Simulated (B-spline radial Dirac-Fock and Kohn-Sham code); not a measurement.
The computed values come from an atomic code on a B-spline grid: ΔSCF Dirac-Fock with Breit, self-energy and vacuum polarisation, finite nucleus, configuration average. Correlation and solid-state effects are left out.

Question: Identify the element and charge state from the binding energies below (tabulated ground configuration; the least bound level is included).

```
level  binding energy (eV)
    K             179206.9
   L2              39738.7
   L3              30960.7
   M1              14917.2
   M2              14466.3
   M4              11596.6
   M5              11193.9
```

Answer: Hs⁸⁰⁺: Z = 108 with 28 electrons, [Ar] 3d10. The hydrogen-like estimate √(E/Ry) = 114.8 for the K level lies 6.8 above Z (screening lowers it, relativity raises it); the outermost level, at 11193.9 eV, fixes the charge.
